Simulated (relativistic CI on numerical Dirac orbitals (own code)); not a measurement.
## Sg29+: computed level list

Method of calculation: Dirac-Coulomb-Breit CI, KLI orbitals optimised for each configuration, model QED (radiative potential, 1s self-energy scaled to tabulated hydrogen-like ionisation energies), unscaled Slater integrals (own radial code, finite nucleus).

Configurations in the expansion (outside the closed core [Kr] 4d10): 4f14.5s2.5p6.5d9, 4f14.5s2.5p6.5d8.5f, 4f14.5s2.5p5.5d10, 4f14.5s2.5p6.5d8.6s, 4f14.5s2.5p6.5d8.5g, 4f14.5s2.5p5.5d9.5f, 4f14.5s.5p6.5d10, 4f14.5s2.5p6.5d8.6p, 4f14.5s2.5p6.5d7.5f.6s, 4f14.5s2.5p5.5d9.5g, 4f14.5s2.5p6.5d7.6s.6p, 4f14.5s.5p6.5d9.5f, 4f14.5s2.5p6.5d8.6d, 4f14.5s2.5p5.5d9.6s, 4f14.5s2.5p6.5d7.5f.5g, 4f14.5s2.5p6.5d8.7s, 4f14.5s2.5p6.5d8.6f, 4f14.5s2.5p6.5d8.7p, 4f13.5s2.5p6.5d10, 4f14.5p6.5d10.5f, 4f14.5p6.5d10.6p, 4f14.5s2.5p6.5d7.6s2, 4f14.5s2.5p6.5d6.5f.6s2, 4f14.5s2.5p6.5d6.5g.6s2, 4f14.5s2.5p5.5d7.5f.6s2, 4f14.5p6.5d10.6s, 4f14.5p5.5d10.5f.6s. Double excitations out of closed p, d and f shells are left out; levels of such configurations are missing from the list, as are those of other unlisted configurations, and high levels can miss mixing partners.

The lowest level is 4f14.5s2.5p6.5d9 2D_5/2, with 100 % of that term; Hund's rules for 4f14.5s2.5p6.5d9 give 2D with J = 5/2, in agreement.

```tsv
No.	Configuration	Term	J	E (cm⁻¹)	%	Landé g	jj configuration (%)
1	4f14.5s2.5p6.5d9	2D	5/2	0	100	1.197	5d5/2^5 (100)
2	4f14.5s2.5p6.5d9	2D	3/2	209711	100	0.796	5d3/2^3 5d5/2^6 (100)
3	4f14.5s2.5p5.5d10	2P°	3/2	1362255	48	1.421	5p3/2^3 (48)
4	5d8(3F).5f	4D°	5/2	1376004	28	1.153	5d5/2^4 5f5/2 (99)
5	5d8(3F).5f	4F°	7/2	1385632	45	1.184	5d5/2^4 5f5/2 (90)
6	4f14.5s2.5p5.5d10	2P°	3/2	1399147	25	1.292	5d5/2^4 5f5/2 (51)
7	5d8(3F).5f	2I°	13/2	1402748	42	1.074	5d5/2^4 5f5/2 (99)
8	5d8(3F).5f	4G°	9/2	1404664	36	1.141	5d5/2^4 5f5/2 (91)
9	5d8(1D).5f	2F°	5/2	1405006	38	1.113	5d5/2^4 5f5/2 (90)
10	5d8(3F).5f	4H°	11/2	1413128	40	1.113	5d5/2^4 5f5/2 (93)
11	5d8(1D).5f	2G°	7/2	1423888	30	1.107	5d5/2^4 5f5/2 (88)
12	5d8(1D).5f	2D°	3/2	1426259	49	0.927	5d5/2^4 5f5/2 (93)
13	5d8(3F).5f	4I°	15/2	1437928	84	1.176	5d5/2^4 5f7/2 (99)
14	5d8(1D).5f	2H°	9/2	1438185	39	1.038	5d5/2^4 5f5/2 (88)
15	5d8(1G).5f	2P°	1/2	1438757	41	1.120	5d5/2^4 5f7/2 (83)
16	5d8(1D).5f	2P°	1/2	1443164	54	0.588	5d5/2^4 5f5/2 (83)
17	5d8(3F).5f	2G°	9/2	1443722	54	1.132	5d5/2^4 5f7/2 (82)
18	5d8(3F).5f	4H°	13/2	1449148	68	1.177	5d5/2^4 5f7/2 (98)
19	5d8(3F).5f	2F°	7/2	1461079	46	1.110	5d5/2^4 5f7/2 (88)
20	5d8(1D).5f	2H°	11/2	1465438	47	1.152	5d5/2^4 5f7/2 (94)
21	5d8(1S).5f	2F°	5/2	1475208	41	1.007	5d5/2^4 5f5/2 (65)
22	5d8(1D).5f	2G°	9/2	1485168	44	1.147	5d5/2^4 5f7/2 (95)
23	5d8(3F).5f	4G°	11/2	1497262	49	1.162	5d5/2^4 5f7/2 (98)
24	5d8(1D).5f	2D°	5/2	1503476	36	1.015	5d5/2^4 5f7/2 (64)
25	5d8(1D).5f	2P°	3/2	1505717	39	1.233	5d5/2^4 5f7/2 (79)
26	5d8(1G).5f	2D°	3/2	1511333	31	1.287	5d5/2^4 5f7/2 (67)
27	5d8(3F).5f	4G°	7/2	1527743	32	1.068	5d5/2^4 5f7/2 (55)
28	5d8(3F).5f	4F°	5/2	1530324	26	1.116	5d5/2^4 5f7/2 (59)
29	5d8(1S).5f	2F°	7/2	1537848	46	1.156	5d5/2^4 5f7/2 (96)
30	5d8(3F).6s	4F	9/2	1554062	86	1.301	5d5/2^4 6s (99)
31	5d8(3F).6s	2F	7/2	1570808	59	1.125	5d5/2^4 6s (99)
32	5d8(3P).5f	4F°	3/2	1573926	77	0.528	5d3/2^3 5d5/2^5 5f5/2 (96)
33	5d8(1D).6s	2D	5/2	1579255	47	1.357	5d5/2^4 6s (100)
34	5d8(1D).6s	2D	3/2	1587358	51	1.000	5d5/2^4 6s (99)
35	5d8(3F).5f	4D°	1/2	1588698	46	1.154	5d3/2^3 5d5/2^5 5f5/2 (95)
36	5d8(3P).5f	4F°	5/2	1592565	38	0.892	5d3/2^3 5d5/2^5 5f5/2 (91)
37	5d8(3F).5f	4D°	3/2	1603016	38	1.083	5d3/2^3 5d5/2^5 5f5/2 (93)
38	5d8(3F).5f	4I°	11/2	1604149	62	0.972	5d3/2^3 5d5/2^5 5f5/2 (98)
39	5d8(3F).5f	4H°	9/2	1605986	45	1.019	5d3/2^3 5d5/2^5 5f5/2 (95)
40	5d8(3F).5f	4H°	7/2	1609384	33	0.925	5d3/2^3 5d5/2^5 5f5/2 (95)
41	5d8(1G).5f	2K°	13/2	1620088	78	0.965	5d3/2^3 5d5/2^5 5f5/2 (97)
42	5d8(3P).5f	2G°	9/2	1625794	34	1.007	5d3/2^3 5d5/2^5 5f5/2 (92)
43	5d8(1G).5f	2D°	5/2	1627243	42	1.068	5d3/2^3 5d5/2^5 5f5/2 (92)
44	5d8(3P).5f	4D°	1/2	1629283	55	0.988	5d3/2^3 5d5/2^5 5f5/2 (68)
45	5d8(1S).6s	2S	1/2	1630841	50	2.063	5d5/2^4 6s (99)
```

Energies count from the lowest computed level; ° marks odd parity. Percentages are summed over parent terms; the parents shown are those of the largest component, closed shells are left out there. Filled j subshells are mostly left out of the jj labels.

The mean weight of the leading LS term, summed over parents, in these 45 levels is 49 %, and that of the leading jj configuration (from the same eigenvectors) 88 %, so jj coupling describes them better and the LS labels are nominal.

At this charge energies of transitions that change n are usually good to better than 1 %, and those within a shell (Δn = 0) to a few per cent.

LS names give the leading component of a level, which can be under half, so a name can repeat, a term be missing and a line seem to break the LS rules.

The calculation behind this took 11 s of wall time on one thread of Arm Neoverse V2. The host was shared with other jobs, which can slow a run.
